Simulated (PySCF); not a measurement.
Telling isomers of C₅H₇F₃O apart by NMR

Level of theory: PBE0/pcSseg-1 with gauge-including orbitals, coordinates at the GFN2-xTB level, in PySCF 2.14 (non-relativistic, gas phase, a single conformation, one averaged value for each set of equivalent atoms).

Referencing at the same level of theory: 1H (σ = 31.72 ppm) and 13C (σ = 186.93 ppm) vs TMS. Splittings of carbon signals by F and P are missing where no couplings were computed. Where no couplings were computed, multiplicities follow the n + 1 count of equivalent neighbours, and m marks all less simple cases (inequivalent or close neighbours, rings, F or P nearby). Shifts are as computed. Against solution values, carbons near 30 ppm lie about +3 ppm off and those near 130 ppm about +5 ppm. Of 1309 compounds with measured shifts, 239 miss one by over three times the rms of a fit or turn the order of signals round; such compounds aren't used in these exercises.

(1) Tabulate the signals of `C=CCOC(F)(F)CF`, `C=COCCC(F)(F)F` and their relative energies.

(2) What is the quickest way to tell C=CCOC(F)(F)CF from C=COCCC(F)(F)F?

## Answers

(1) 
| SMILES | carbon types | δC | δH | E rel. (kcal/mol) |
| --- | --- | --- | --- | --- |
| C=CCOC(F)(F)CF | 1×C 1×CH 3×CH2 | 142.2, 129.1, 124.9, 86.0, 69.3 | 6.31 (m, 1H), 5.69 (m, 1H), 5.59 (m, 1H), 4.83 (d, 2H), 4.75 (m, 2H) | 9.8 |
| C=COCCC(F)(F)F | 1×C 1×CH 3×CH2 | 159.9, 135.4, 87.8, 62.6, 39.0 | 6.78 (m, 1H), 4.23 (m, 1H), 4.09 (m, 1H), 3.93 (t, 2H), 2.42 (m, 2H) | 0.0 |

Energies are electronic energies at PBE0/pcSseg-1 on these geometries, without zero-point or thermal terms, each for the one conformer computed, which needn't be the lowest.

(2) Both give the same number of carbon signals, with the same numbers of each carbon type, so the positions decide. The first has a terminal =CH2 carbon at 124.9 ppm, the second an sp3 CH2 at 39.0 ppm. Their most deshielded carbons lie at 142.2 and 159.9 ppm. In the proton spectra the most deshielded non-exchanging signals are 6.31 (m, 1H) and 6.78 (m, 1H).

Timing: of two timed runs behind this (PBE0/pcSseg-1 NMR shielding; inputs of 16 atoms), the shorter took 22 s of wall time and the longer 64 s, on one thread of Arm Neoverse N1 or Arm Neoverse V2. The hosts were shared with other jobs, which can slow a run.
